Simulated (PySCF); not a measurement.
The aim was a calculation of C2H4, charge -1, doublet, geometry from GFN2-xTB (a state made from the parent by changing its charge; the spin is typed, not shown lowest) with PBE0/cc-pVDZ, IEF-PCM(water) run with PySCF.

Input for PySCF:
```python
from pyscf import gto, scf, dft, solvent

mol = gto.Mole()
mol.atom = '''
    C    -0.687064   -0.084816    0.225114
    C     0.687064    0.084816   -0.225114
    H    -1.324085    0.808711    0.089972
    H    -1.195181   -0.975304   -0.188768
    H     1.324085   -0.808711   -0.089972
    H     1.195181    0.975304    0.188768
'''
mol.basis = 'cc-pvdz'
mol.charge = -1
mol.spin = 1
mol.verbose = 4
mol.build()

mf = dft.UKS(mol)
mf.xc = 'pbe0'
mf = mf.PCM()
mf.with_solvent.method = 'IEF-PCM'
mf.with_solvent.eps = 1.78
mf.kernel()
```

Output, abridged:

```
PySCF version 2.14.0

[INPUT] verbose = 4
[INPUT] num. atoms = 6
[INPUT] num. electrons = 17
[INPUT] charge = -1
[INPUT] spin (= nelec alpha-beta = 2S) = 1
[INPUT] symmetry False subgroup None
[INPUT] Mole.unit = angstrom
[INPUT] Symbol           X                Y                Z      unit          X                Y                Z       unit  Magmom
[INPUT]  1 C     -0.687064000000  -0.084816000000   0.225114000000 AA   -1.298362790048  -0.160279010981   0.425403806805 Bohr   0.0
[INPUT]  2 C      0.687064000000   0.084816000000  -0.225114000000 AA    1.298362790048   0.160279010981  -0.425403806805 Bohr   0.0
[INPUT]  3 H     -1.324085000000   0.808711000000   0.089972000000 AA   -2.502158015645   1.528242303923   0.170022438879 Bohr   0.0
[INPUT]  4 H     -1.195181000000  -0.975304000000  -0.188768000000 AA   -2.258564759284  -1.843057448193  -0.356719821082 Bohr   0.0
[INPUT]  5 H      1.324085000000  -0.808711000000  -0.089972000000 AA    2.502158015645  -1.528242303923  -0.170022438879 Bohr   0.0
[INPUT]  6 H      1.195181000000   0.975304000000   0.188768000000 AA    2.258564759284   1.843057448193   0.356719821082 Bohr   0.0

nuclear repulsion = 31.7937282248083
number of shells = 22
number of NR pGTOs = 80
number of NR cGTOs = 48
basis = cc-pvdz
ecp = {}

******** <class 'pyscf.solvent._attach_solvent.PCMUKS'> ********
method = PCMUKS
initial guess = minao
damping factor = 0
level_shift factor = 0
DIIS = <class 'pyscf.scf.diis.CDIIS'>
diis_start_cycle = 1
diis_space = 8
diis_damp = 0
SCF conv_tol = 1e-09
SCF conv_tol_grad = None
SCF max_cycles = 50
direct_scf = True
direct_scf_tol = 1e-13
number electrons alpha = 9  beta = 8
XC library pyscf.dft.libxc version 7.1.2
    S. Lehtola, C. Steigemann, M. J. T. Oliveira, and M. A. L. Marques,  SoftwareX 7, 1–5 (2018)
XC functionals = pbe0
    C. Adamo and V. Barone,  J. Chem. Phys. 110, 6158 (1999)
    M. Ernzerhof and G. E. Scuseria,  J. Chem. Phys. 110, 5029 (1999)
radial grids:
    Treutler-Ahlrichs [JCP 102, 346 (1995); DOI:10.1063/1.469408] (M4) radial grids

becke partition: Becke, JCP 88, 2547 (1988); DOI:10.1063/1.454033
pruning grids: <function nwchem_prune>
grids dens level: 3
symmetrized grids: False
atomic radii adjust function: <function treutler_atomic_radii_adjust>
small_rho_cutoff = 0
******** <class 'pyscf.solvent.pcm.PCM'> (In testing) ********

WARN: PCM is an experimental feature. It is still in testing.
Features and APIs may be changed in the future.

lebedev_order = 29 (302 grids per sphere)
eps = 1.78
frozen = False
Set gradient conv threshold to 3.16228e-05
tot grids = 67472
PCM E_diel = -7.23065442175662e-05
Solvent Energy = -7.23065442175662e-05
init E= -78.3156250924037

PCM E_diel = -0.0504837153552163
Solvent Energy = -0.0504837153552163
cycle= 1 E= -78.3622676365229  delta_E= -0.0466  |g|= 0.354  |ddm|= 1.58
PCM E_diel = -0.0444826483723896
Solvent Energy = -0.0444826483723896
cycle= 2 E= -78.3444234549303  delta_E= 0.0178  |g|= 0.409  |ddm|= 0.976
PCM E_diel = -0.0471569802680376
Solvent Energy = -0.0471569802680376
cycle= 3 E= -78.4429267171498  delta_E= -0.0985  |g|= 0.00927  |ddm|= 0.499
PCM E_diel = -0.0471304679180208
Solvent Energy = -0.0471304679180208
cycle= 4 E= -78.4429895554611  delta_E= -6.28e-05  |g|= 0.00279  |ddm|= 0.0142
PCM E_diel = -0.0471279579208534
Solvent Energy = -0.0471279579208534
cycle= 5 E= -78.442996064716  delta_E= -6.51e-06  |g|= 0.000645  |ddm|= 0.00397
PCM E_diel = -0.047125656088361
Solvent Energy = -0.047125656088361
cycle= 6 E= -78.4429967324071  delta_E= -6.68e-07  |g|= 0.000134  |ddm|= 0.0021
PCM E_diel = -0.0471249606593531
Solvent Energy = -0.0471249606593531
cycle= 7 E= -78.4429967670913  delta_E= -3.47e-08  |g|= 3.06e-05  |ddm|= 0.000637
PCM E_diel = -0.0471249002273526
Solvent Energy = -0.0471249002273526
cycle= 8 E= -78.4429967684547  delta_E= -1.36e-09  |g|= 6.14e-06  |ddm|= 0.000118
PCM E_diel = -0.0471249105259793
Solvent Energy = -0.0471249105259793
cycle= 9 E= -78.4429967685077  delta_E= -5.3e-11  |g|= 9.23e-07  |ddm|= 2.19e-05
PCM E_diel = -0.0471249106776022
Solvent Energy = -0.0471249106776022
Extra cycle  E= -78.4429967685095  delta_E= -1.83e-12  |g|= 4.6e-07  |ddm|= 5.59e-06
converged SCF energy = -78.4429967685095  <S^2> = 0.75362623  2S+1 = 2.003623
```

Problem. Why isn't this the intended calculation, and what should change?

Solution. The optical dielectric constant of water was typed for the static one. The run ends without an error, but with the wrong result: -78.44300 Eh against -78.50367 Eh for the correct input (38.07 kcal/mol). Mend: 78.3553.
```diff
 mf.with_solvent.method = 'IEF-PCM'
-mf.with_solvent.eps = 1.78
+mf.with_solvent.eps = 78.3553
 mf.kernel()
```
